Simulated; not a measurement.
Reactions of ClH₃SeSn (`[Cl][SnH2][SeH]`).

Isolated molecules relaxed with PBE0-D4/def2-TZVP; ΔE leaves out vibrations. CCSD(T)/CBS is the MP2 limit (def2-TZVPP, def2-QZVPP) plus CCSD(T) − MP2 in def2-TZVPP, frozen cores. This one scheme is used for every species. DFT in def2-TZVPP. def2 core potentials past Kr. For Br, Ga, Se, Sn, Te outer-core shells are correlated without core-valence functions, which leaves a few kJ/mol of doubt a bond. Scalar relativity is left out up to krypton. Each species was taken in one conformer, which may not be the lowest.

```json
{"reaction": "`[Cl][SnH2][SeH]` + `OC[SiH2][TeH]` → `[SeH][SiH2][TeH]` + `O[CH2][SnH2][Cl]`", "ωB97M-V (kJ/mol)": "30", "ωB97X-V (kJ/mol)": "29", "MP2/CBS(def2) (kJ/mol)": "26", "CCSD(T)/CBS(def2) (kJ/mol)": "28"}
{"reaction": "`[Cl][SnH2][SeH]` + `CCB(S)Cl` → `[SH][SnH2][SeH]` + `CCB(Cl)Cl`", "ωB97M-V (kJ/mol)": "18", "ωB97X-V (kJ/mol)": "21", "MP2/CBS(def2) (kJ/mol)": "19", "CCSD(T)/CBS(def2) (kJ/mol)": "20"}
{"reaction": "`[Cl][SnH2][SeH]` + `C#C[SiH2]CC` → `CC[SiH2][SeH]` + `C#[C][SnH2][Cl]`", "ωB97M-V (kJ/mol)": "39", "ωB97X-V (kJ/mol)": "38", "MP2/CBS(def2) (kJ/mol)": "40", "CCSD(T)/CBS(def2) (kJ/mol)": "39"}
{"reaction": "`[Cl][SnH2][SeH]` + PH₃ → `P[SeH]` + `[Cl][SnH3]`", "ωB97M-V (kJ/mol)": "64", "ωB97X-V (kJ/mol)": "63", "MP2/CBS(def2) (kJ/mol)": "74", "CCSD(T)/CBS(def2) (kJ/mol)": "71"}
{"reaction": "`[Cl][SnH2][SeH]` + `[GaH3]` → `[GaH2][SeH]` + `[Cl][SnH3]`", "ωB97M-V (kJ/mol)": "-39", "ωB97X-V (kJ/mol)": "-40", "MP2/CBS(def2) (kJ/mol)": "-34", "CCSD(T)/CBS(def2) (kJ/mol)": "-37"}
{"reaction": "`[Cl][SnH2][SeH]` + `[SiH3]Br` → `[SeH][SiH2]Br` + `[Cl][SnH3]`", "ωB97M-V (kJ/mol)": "16", "ωB97X-V (kJ/mol)": "16", "MP2/CBS(def2) (kJ/mol)": "23", "CCSD(T)/CBS(def2) (kJ/mol)": "21"}
{"reaction": "`[Cl][SnH2][SeH]` + `C=C(O)CO` → `C=C([SeH])CO` + `[OH][SnH2][Cl]`", "ωB97M-V (kJ/mol)": "56", "ωB97X-V (kJ/mol)": "55", "MP2/CBS(def2) (kJ/mol)": "41", "CCSD(T)/CBS(def2) (kJ/mol)": "47"}
{"reaction": "`[Cl][SnH2][SeH]` + `C[SiH](C)C#N` → `[SeH][SnH3]` + `C[Si](C)(Cl)C#N`", "ωB97M-V (kJ/mol)": "-11", "ωB97X-V (kJ/mol)": "-9", "MP2/CBS(def2) (kJ/mol)": "-6", "CCSD(T)/CBS(def2) (kJ/mol)": "-5"}
{"reaction": "`[Cl][SnH2][SeH]` + NH₃ → `[NH2][SnH2][Cl]` + H₂Se", "ωB97M-V (kJ/mol)": "75", "ωB97X-V (kJ/mol)": "73", "MP2/CBS(def2) (kJ/mol)": "84", "CCSD(T)/CBS(def2) (kJ/mol)": "79"}
{"reaction": "`[Cl][SnH2][SeH]` + `[CH2]1[AlH][SiH2]1` → `[SeH][SiH]1[CH2][AlH]1` + `[Cl][SnH3]`", "ωB97M-V (kJ/mol)": "10", "ωB97X-V (kJ/mol)": "11", "MP2/CBS(def2) (kJ/mol)": "14", "CCSD(T)/CBS(def2) (kJ/mol)": "15"}
```

Largest T1 diagnostic: 0.013, for `[GaH3]`.

Wall-clock times of runs on species here (3 to 13 atoms): PBE0-D4/def2-TZVPP single point (28 runs), 0.46 to 8.5 s each; wB97X-V/def2-TZVPP single point (28 runs), 1.3 to 21 s each; wB97M-V/def2-TZVPP single point (28 runs), 1.8 to 19 s each; MP2/def2-QZVPP single point (20 runs), 4.4 to 45 s each; PBE0-D4/def2-TZVP relaxation (28 runs), 2.3 s to 1.7 min each; PBE0-D4/def2-TZVP vibrational analysis (20 runs), 4.5 s to 4.1 min each. They ran on 2 to 4 threads of various AMD EPYC, Arm Neoverse and Intel Xeon processors (where recorded). Some hosts were shared with other jobs. The program was a development build.
